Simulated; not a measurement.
Polarisabilities and homonuclear dispersion coefficients (atomic units). Calculated with a radial shooting solver on a logarithmic mesh with Libxc functionals: scalar-relativistic Kohn-Sham, exchange-only LDA, spin-unpolarised, spherical densities, finite nucleus; Fermi nuclear charge, rms radius of each element as measured or else 0.836 A^(1/3) + 0.57 fm. Response by self-consistent Sternheimer equations with the Hartree and adiabatic exchange-only LDA kernel, the relativistic mass of each level held fixed and spin-orbit coupling left out. For heavy and open-shell atoms this level of theory can miss by tens of per cent. "Uncoupled" leaves out the induced potential. Quadrupole and octupole values are given only where no p, d or f shell is open.

species      configuration  alpha1 (bohr^3)  alpha1, uncoupled  alpha2 (bohr^5)  alpha3 (bohr^7)      C6       C8  recommended alpha1
Th2+          [Rn] 5f1 6d1            31.47              62.48                -                -   202.4        -                   -
Ir3+         [Xe] 4f14 5d6            7.162              11.07                -                -   41.16        -                   -
Ne3+          [He] 2s2 2p3           0.6406             0.8859                -                -  0.5933        -                   -
Cs                [Xe] 6s1            417.4              588.2            17120           891100    7194  1576000       400.9 +/- 0.7
Se3+     [Ar] 3d10 4s2 4p1            6.413              10.65                -                -   22.72        -                   -
Zr            [Kr] 4d2 5s2            120.8              261.1                -                -    1685        -          112 +/- 13
He+                    1s1           0.3773             0.3849           0.4126            1.143  0.1539   0.9445                   -

Recommended values: Schwerdtfeger and Nagle, table of static dipole polarisabilities (2023 update), measured or computed.

Beside tabulated values, note that spin-unpolarised runs miss the spin-polarisation part of the exchange energy of open shells.

Timing: 7 timed runs behind this took 0.12 to 2.3 s of wall time each (median 1.3 s), on one thread (processor not recorded).
